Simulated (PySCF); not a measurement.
**Solvent effects on NMR parameters**

Geometry:
```csv
atom,x (Å),y (Å),z (Å)
C1,-3.470,0.161,-0.467
C2,-2.048,0.600,-0.157
C3,-1.026,-0.380,-0.696
O4,0.312,0.066,-0.464
C5,0.842,-0.200,0.722
O6,0.277,-0.791,1.612
C7,2.261,0.317,0.875
C8,3.175,-0.217,-0.219
O9,2.731,-0.024,2.138
H10,-3.637,0.063,-1.552
H11,-3.700,-0.813,-0.006
H12,-4.202,0.887,-0.085
H13,-1.848,1.593,-0.591
H14,-1.909,0.688,0.932
H15,-1.157,-1.372,-0.236
H16,-1.108,-0.478,-1.788
H17,2.191,1.420,0.767
H18,2.842,0.114,-1.212
H19,3.195,-1.317,-0.191
H20,4.196,0.147,-0.042
H21,1.990,-0.467,2.583
```

GIAO PBE0/pcSseg-1 in PySCF on one PBE0-D3(BJ)/def2-SVP conformer, non-relativistic, equivalent nuclei averaged. Solvents enter as an IEF-PCM continuum (acetonitrile with ε = 35.7, water with ε = 78.4) around the gas-phase geometry. Shifts are referred to TMS computed in the same medium.

Gas phase, δ in ppm: C5 184.5, C3 68.4, C7 66.9, C2 23.9, C8 22.2, C1 10.7, H15 4.46, H17 4.01, H16 3.51, H21 2.90, H14 1.83, H13 1.33, H18/H19/H20 1.31, H10/H11/H12 0.92. Dipole moment 3.20 D.

(1) How does each δ change in the continuum?

(2) Which of the listed nuclei move most (in ppm), and what does the model miss? (N and O are left out, as their reference compounds move with the solvent too.)

Results:

(1) 
```csv
atoms,environment,"Δδ, acetonitrile","Δδ, water"
C5,ester carbonyl carbon,+2.3,+2.4
C3,sp3 CH2 bonded to O,+1.5,+1.5
C7,"sp3 CH bonded to O, α to a carbonyl",+1.0,+1.0
C2,sp3 CH2,+1.1,+1.1
C8,methyl carbon,+0.5,+0.5
C1,methyl carbon,+0.4,+0.4
H15,hydrogen on an sp3 CH2 bonded to O,+0.01,+0.01
H17,"hydrogen on an sp3 CH bonded to O, α to a carbonyl",+0.20,+0.20
H16,hydrogen on an sp3 CH2 bonded to O,+0.28,+0.29
H21,hydrogen on an alcohol oxygen,+0.21,+0.21
H14,hydrogen on an sp3 CH2,-0.14,-0.15
H13,hydrogen on an sp3 CH2,+0.10,+0.10
H18/H19/H20,hydrogen on a methyl carbon,+0.06,+0.06
H10/H11/H12,hydrogen on a methyl carbon,+0.03,+0.03
```

Changes are relative to the gas phase. The dipole moment becomes 3.88 D in acetonitrile, 3.90 D in water.

(2) C5 (ester carbonyl carbon, +2.4 ppm) in water. A continuum only polarises the solute; specific hydrogen bonds, the anisotropy of aromatic solvents and changes of geometry or conformer are outside it.

Timing: 3 timed runs behind this (PBE0/pcSseg-1 NMR shielding; inputs of 21 atoms) took 60 to 63 s of wall time each, on one thread of Arm Neoverse N1. The hosts were shared, so the times are rough.
